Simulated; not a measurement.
Values are calculated unless marked as measured or tabulated.
Ionisation ladder of berkelium, from Bk66+ to Bk87+. Each ion is in the ground configuration listed by NIST, and IE = E(next ion) - E(this ion). Level of theory: scalar-relativistic Kohn-Sham, PBEsol, spin-polarised, spherical densities, finite nucleus; open shells are filled with parallel spins first (spin-orbit coupling, left out, can overturn this in heavy ions); Fermi nuclear charge, rms radius 5.82 fm (estimated from 0.836 A^(1/3) + 0.57 fm) (a radial shooting solver on a logarithmic mesh with Libxc functionals).

species      configuration  E (hartree)  IE, Delta-SCF (eV)  -e(HOMO) (eV)     HOMO  <r> HOMO (bohr)  IE, NIST (eV)    kind  error (eV)
Bk66+    [Ar] 3d10 4s2 4p1  -28144.1722              4727.2         4691.4    4p up            0.277           5040  theory      -312.8
Bk67+        [Ar] 3d10 4s2  -27970.4514              5296.4         5259.4       4s            0.263           5270  theory       +26.4
Bk68+        [Ar] 3d10 4s1  -27775.8111              5388.3         5350.9    4s up            0.263           5360  theory       +28.3
Bk69+            [Ar] 3d10  -27577.7962              8600.4         8516.0       3d            0.125           8500  theory      +100.4
Bk70+             [Ar] 3d9  -27261.7379              8781.7         8696.9  3d down            0.124           8670  theory      +111.7
Bk71+             [Ar] 3d8  -26939.0162              8963.9         8878.6  3d down            0.124           8850  theory      +113.9
Bk72+             [Ar] 3d7  -26609.6006              9146.6         9061.1  3d down            0.123           9050  theory       +96.6
Bk73+             [Ar] 3d6  -26273.4679              9329.8         9244.1  3d down            0.122           9240  theory       +89.8
Bk74+             [Ar] 3d5  -25930.6058              9565.6         9477.0    3d up            0.121           9420  theory      +145.6
Bk75+             [Ar] 3d4  -25579.0781              9755.1         9666.0    3d up            0.121           9880  theory      -124.9
Bk76+             [Ar] 3d3  -25220.5856              9945.4         9855.9    3d up            0.120          10070  theory      -124.6
Bk77+             [Ar] 3d2  -24855.0990             10136.3        10046.6    3d up            0.120          10280  theory      -143.7
Bk78+             [Ar] 3d1  -24482.5967             10327.5        10237.7    3d up            0.119          10480  theory      -152.5
Bk79+                 [Ar]  -24103.0685             11372.9        11296.5       3p            0.132          11020  theory      +352.9
Bk80+         [Ne] 3s2 3p5  -23685.1223             11542.5        11466.6  3p down            0.132          11190  theory      +352.5
Bk81+         [Ne] 3s2 3p4  -23260.9431             11708.9        11634.6  3p down            0.131          11380  theory      +328.9
Bk82+         [Ne] 3s2 3p3  -22830.6473             11928.3        11849.1    3p up            0.131          11550  theory      +378.3
Bk83+         [Ne] 3s2 3p2  -22392.2911             12100.9        12022.1    3p up            0.130          13090  theory      -989.1
Bk84+         [Ne] 3s2 3p1  -21947.5910             12270.3        12193.1    3p up            0.130          13300  theory     -1029.7
Bk85+             [Ne] 3s2  -21496.6667             13766.0        13692.3       3s            0.127          13720  theory       +46.0
Bk86+             [Ne] 3s1  -20990.7738             13959.0        13884.1    3s up            0.127          13910  theory       +49.0
Bk87+                 [Ne]  -20477.7906               29669          29456       2p           0.0491          28380  theory     +1288.5

Reference values: NIST Atomic Spectra Database (exp. = measured, semi-emp. = semi-empirical, theory = theoretical value adopted there). The ionisation energy per charge of the ion left behind rises most, in proportion, at Bk87+ ([Ne]), from 160.45 to 337.14 eV. Open shells are spherical and high-spin; term and fine-structure splittings are not resolved. Spin-orbit splitting is averaged out at the scalar-relativistic level.

Run times: 23 timed runs behind this took 0.08 to 0.18 s of wall time each (median 0.14 s), on one thread (processor not recorded).
